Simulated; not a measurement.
Results of a calculation; reference values are marked as such.
Initial-state core-level shifts of neutral moscovium when its valence configuration changes from [Rn] 5f14 6d10 7s2 7p3. Code: a radial shooting solver on a logarithmic mesh with Libxc functionals. Model: Dirac Kohn-Sham, PBEsol, spin-unpolarised, spherical densities, finite nucleus; open shells are shared between the two j in proportion to 2j + 1; Fermi nuclear charge, rms radius 6.1 fm (estimated from 0.836 A^(1/3) + 0.57 fm). Shifts are changes of the shell-averaged eigenvalues in eV (positive: less bound); the change of the density at the nucleus, which sets a Mossbauer isomer shift, is in e/bohr^3, on a base of 4.603e+07.

5f13.5 6d10 7s2 7p3.5: 2s -7.277; 4s -7.566; 4p -7.503; 5d -6.364; density at nucleus +1171
5f14 6d10 7p5: 2s -4.139; 4s -4.156; 4p -4.155; 5d -4.127; density at nucleus -5951
5f14 6d9 7s2 7p4: 2s -4.624; 4s -4.549; 4p -4.543; 5d -4.462; density at nucleus +819
5f14 6d10 7s1.5 7p3.5: 2s -1.072; 4s -1.076; 4p -1.076; 5d -1.070; density at nucleus -1417
5f13 6d10 7s2 7p4: 2s -14.645; 4s -15.219; 4p -15.090; 5d -12.768; density at nucleus +2371
5f14 6d8 7s2 7p5: 2s -9.277; 4s -9.113; 4p -9.100; 5d -8.920; density at nucleus +1686
5f11.5 6d10 7s2 7p5.5: 2s -37.283; 4s -38.683; 4p -38.338; 5d -32.200; density at nucleus +6135
5f13.5 6d10 7s1.5 7p4: 2s -8.331; 4s -8.624; 4p -8.561; 5d -7.414; density at nucleus -315
5f12 6d10 7s2 7p5: 2s -29.649; 4s -30.778; 4p -30.509; 5d -25.688; density at nucleus +4853

Timing: 10 timed runs behind this took 0.21 to 0.25 s of wall time each (median 0.23 s), on one thread (processor not recorded).
